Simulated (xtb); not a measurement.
Intended: C₂HO (SMILES [CH-]=C=O), charge -1, singlet, geometry from GFN2-xTB, GFN2-xTB with ALPB(water) (xtb 6.7.1).

xtb was given this input:
```
$ xtb mol.xyz --gfn 2 --chrg -1 --uhf 0 --alpb water --json

# file mol.xyz
4

C     0.01788210   -0.12688834   -1.22755692
C     0.01203885   -0.07902655
H     0.10093196   -0.67882411   -2.12908504
O    -0.03505720    0.23928919    1.19026348
```

It wrote (shortened):

```
########################################################################
[ERROR] Program stopped due to fatal error
-2- reading geometry input 'mol.xyz' failed
-1- Error: Could not parse coordinates from xyz file
 --> mol.xyz:4:31
  |
4 | C     0.01203885   -0.07902655
  |                               ^ expected real value
  |
########################################################################
```

Task: What went wrong, and how is it mended?

Result: The z coordinate of atom 2 was lost. The program stops before any SCF cycle: `-1- Error: Could not parse coordinates from xyz file`. Mend: give three coordinates.
```diff
-C     0.01203885   -0.07902655
+C      0.01203885    -0.07902655    -0.00461356
```
The mended run converges to -9.07552 Eh.
